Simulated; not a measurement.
These are the eigenvalues of the occupied orbitals of an atom or ion with whole-number occupations (Ry). All-electron calculation, scalar-relativistic Kohn-Sham, r2SCAN, spin-polarised, spherical densities, finite nucleus; meta-GGA in the generalised Kohn-Sham scheme; Fermi nuclear charge, rms radius of each element as measured or else 0.836 A^(1/3) + 0.57 fm. Program: a radial shooting solver on a logarithmic mesh with Libxc functionals.

1s down: -8307.559
1s up: -8307.559
2s up: -1550.276
2s down: -1550.275
2p up: -1293.430
2p down: -1293.429
3s up: -391.6859
3s down: -391.6696
3p up: -319.9107
3p down: -319.8938
3d up: -256.2618
3d down: -256.2484
4s up: -100.3809
4s down: -100.3718
4p up: -76.83408
4p down: -76.82774
4d up: -52.59549
4d down: -52.58785
4f up: -26.81709
4f down: -26.80215
5s up: -22.91879
5s down: -22.86601
5p up: -15.72234
5p down: -15.64761
5d up: -7.95322
5d down: -7.85393
6s up: -4.41502
6s down: -4.30514
6p up: -2.67823
6p down: -2.56847
5f up: -1.12580
6d up: -1.04819

Which element is it, and in what charge state? The configuration may be excited. Open shells, if any, are filled with parallel spins first.

Answer. Z = 91, protactinium, charge +2: Pa2+ in [Rn] 5f2 6d1. The list shows which subshells hold electrons but not how many an open one holds; the 1s level, -4153.8 hartree, gives Z - s = 91.1 by -(Z - s)^2/2, which with screening and relativity narrows Z to a few neighbours, and the depths of the outer levels then fix element, charge and occupations together.

The calculation behind this took 0.29 s on one thread (processor not recorded).
